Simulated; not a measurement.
Reaction (hydrogenolysis of a Ge–O bond): `B[O][GeH2][CH3]` + H₂ → `[CH3][GeH3]` + `BO`

Isolated molecules relaxed with PBE0-D4/def2-TZVP; ΔE leaves out vibrations. CCSD(T)/CBS is the MP2 limit (def2-TZVPP, def2-QZVPP) plus CCSD(T) − MP2 in def2-TZVPP, frozen cores. This one scheme is used for every species. For Ge outer-core shells are correlated without core-valence functions, which leaves a few kJ/mol of doubt a bond. Scalar relativity is left out up to krypton. One conformer a species, not always the lowest.

```json
{"species": "`B[O][GeH2][CH3]`", "MP2/def2-TZVPP energy (Eh)": "-2217.75815"}
{"species": "H₂", "MP2/def2-TZVPP energy (Eh)": "-1.16460"}
{"species": "`[CH3][GeH3]`", "MP2/def2-TZVPP energy (Eh)": "-2117.19269"}
{"species": "`BO`", "MP2/def2-TZVPP energy (Eh)": "-101.72308"}
```

(1) Work out ΔE.

Largest T1 diagnostic among the species: 0.014.

Results:

(1) ΔE = (-2117.19269) + (-101.72308) − (-2217.75815) − (-1.16460) = 0.00698 Eh = +18.3 kJ/mol. CCSD(T)/CBS gives +11.8 kJ/mol.

The D4 term adds +9.5 kJ/mol with B3LYP and +5.3 kJ/mol with PBE0; it sums over pairs of atoms, weighted by their polarisabilities, and B3LYP, whose exchange is more repulsive, gets the larger term. In def2-TZVPP, CCSD(T) changes the Hartree–Fock value by +11.5 kJ/mol (the triples alone add +3.8 kJ/mol) and MP2 changes it by +17.3 kJ/mol.

B3LYP here is the variant with VWN-RPA as its local correlation; programs differ in this.

Wall times of runs on species here (2 to 11 atoms): PBE0-D4/def2-TZVPP single point (4 runs), 0.05 to 3.1 s each; MP2/def2-QZVPP single point (2 runs), 18 to 25 s each. They ran on 2 to 4 threads of Arm Neoverse V1 (where recorded). Some hosts were shared, so the times are rough. The program was a development build.
